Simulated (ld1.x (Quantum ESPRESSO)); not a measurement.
**Pseudopotential generation for chromium (Cr): ultrasoft, PBE, scalar-relativistic.**

* Element: chromium (Cr)
* Generator: ld1.x (Quantum ESPRESSO) 7.5
* Type: ultrasoft
* Functional: PBE
* Relativity: scalar-relativistic
* Frozen core: [Ne] 3s2
* Valence charge: 12
* Reference configuration: 3p6 3d3 4s0 4p0 (charge +3)
* Partial waves: 4s (bound, empty): rcut 1.55, rcutus 1.80 bohr; 4s channel at -1.5 Ry: rcut 1.55, rcutus 1.80 bohr; 3p (bound): rcut 1.50, rcutus 1.80 bohr; 4p (bound, empty): rcut 1.50, rcutus 1.80 bohr; 3d (bound): rcut 1.30, rcutus 1.50 bohr; 3d channel at 0.5 Ry: rcut 1.30, rcutus 1.50 bohr
* Local potential: all-electron potential smoothed inside 1.65 bohr (lloc = -2)
* Core correction: a·sin(br)/r model core inside 0.90 bohr
* Augmentation charge: PSQ, radius 1.45 bohr

Task: Is the overlap operator S = 1 + Σ q|β⟩⟨β| positive definite (Bessel basis up to 400 Ry)?

Result: No: its lowest eigenvalue is -0.089, in the s channel, so the generalised eigenproblem breaks down once the basis is large enough.

Its largest configuration-test error is -407 meV (3p6 3d5 4s0 4p0). Test run stopped at test 5 of 7 (negative rho), 2 before it not solved. Not counted: 3p6 3d5 4s1 4p0 (solver errors, printed error -1543 eV); 3p6 3d4 4s2 4p0 (solver errors, printed error -1620 eV).

The ghost test of this file was not conclusive. Its overlap operator is not positive definite in a basis up to 400 Ry (lowest eigenvalue s -0.09), so the file is unfit for use: the generalised eigenproblem breaks down once the basis is large enough, and its test numbers describe a broken file.

Timing: the run behind this took 1.6 s of wall time on one thread (processor not recorded).
